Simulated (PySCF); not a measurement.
Gas-phase reaction: 2 GaH + 3 Cl + NH2 → GaCl2NH2 + GaH2Cl

Computed with PySCF and rigid-rotor harmonic-oscillator thermochemistry at 1 bar. † marks an energy on the PBE0/def2-TZVP geometry and frequencies; other levels use their own. MP2 and CCSD(T) freeze the core. 6-31G* has spherical d functions here. Open shells (unrestricted): Cl (multiplicity 2, electronic degeneracy 6), NH2 (multiplicity 2); the rest are closed-shell singlets. Spin-orbit splitting is ignored; it lowers the true energy and changes the entropy of Cl. B3LYP is the form with VWN-RPA correlation. Ga: all electrons, no relativistic terms. GaH, GaCl2NH2, GaH2Cl: computed as isolated molecules; such fragments, hydroxides, amides, oligomers or adducts are transient or little studied in the gas. MP2 isn't extrapolated to the basis-set limit; its ΔH°(298 K) is -1413.0 kJ in def2-SVP and -1483.2 kJ in def2-TZVPP. CCSD(T) isn't extrapolated to the basis-set limit; its ΔH°(298 K) is -1315.2 kJ in def2-SVP and -1375.9 kJ in def2-TZVPP. The harmonic model lacks anharmonicity and excited electronic states, which grow with temperature; levels with a mode under 35 cm⁻¹ are left out. Soft modes under 120 cm⁻¹ make the harmonic entropy rough for GaCl2NH2. Warning, point group unlike the PBE0 one: GaCl2NH2 (B3LYP/6-31G*, PBE/def2-SVP).

```json
[
 {"level": "B3LYP/6-31G*", "ΔE electronic, kJ": "-1285", "ΔH°(298 K), kJ": "-1258", "ΔS°(298 K), J/K": "-491", "ΔG°(1800 K), kJ": "-383"},
 {"level": "BLYP/def2-TZVP†", "ΔE electronic, kJ": "-1290", "ΔH°(298 K), kJ": "-1263", "ΔS°(298 K), J/K": "-486", "ΔG°(1800 K), kJ": "-396"},
 {"level": "CCSD(T)/def2-SVP†", "ΔE electronic, kJ": "-1342", "ΔH°(298 K), kJ": "-1315", "ΔS°(298 K), J/K": "-486", "ΔG°(1800 K), kJ": "-449"},
 {"level": "CCSD(T)/def2-TZVPP†", "ΔE electronic, kJ": "-1403", "ΔH°(298 K), kJ": "-1376", "ΔS°(298 K), J/K": "-486", "ΔG°(1800 K), kJ": "-509"},
 {"level": "HF/6-31G*", "ΔE electronic, kJ": "-1054", "ΔH°(298 K), kJ": "-1026", "ΔS°(298 K), J/K": "-499", "ΔG°(1800 K), kJ": "-133"},
 {"level": "HF/def2-TZVP†", "ΔE electronic, kJ": "-1098", "ΔH°(298 K), kJ": "-1071", "ΔS°(298 K), J/K": "-486", "ΔG°(1800 K), kJ": "-204"},
 {"level": "MP2/def2-SVP†", "ΔE electronic, kJ": "-1440", "ΔH°(298 K), kJ": "-1413", "ΔS°(298 K), J/K": "-486", "ΔG°(1800 K), kJ": "-546"},
 {"level": "PBE/def2-SVP", "ΔE electronic, kJ": "-1435", "ΔH°(298 K), kJ": "-1408", "ΔS°(298 K), J/K": "-488", "ΔG°(1800 K), kJ": "-539"},
 {"level": "PBE/def2-TZVP†", "ΔE electronic, kJ": "-1415", "ΔH°(298 K), kJ": "-1388", "ΔS°(298 K), J/K": "-486", "ΔG°(1800 K), kJ": "-521"},
 {"level": "PBE0/def2-QZVP†", "ΔE electronic, kJ": "-1416", "ΔH°(298 K), kJ": "-1388", "ΔS°(298 K), J/K": "-486", "ΔG°(1800 K), kJ": "-522"},
 {"level": "PBE0/def2-TZVP", "ΔE electronic, kJ": "-1416", "ΔH°(298 K), kJ": "-1389", "ΔS°(298 K), J/K": "-486", "ΔG°(1800 K), kJ": "-522"}
]
```
ΔH° is lowest at MP2/def2-SVP† and highest at HF/6-31G*. No reference value is set beside these.
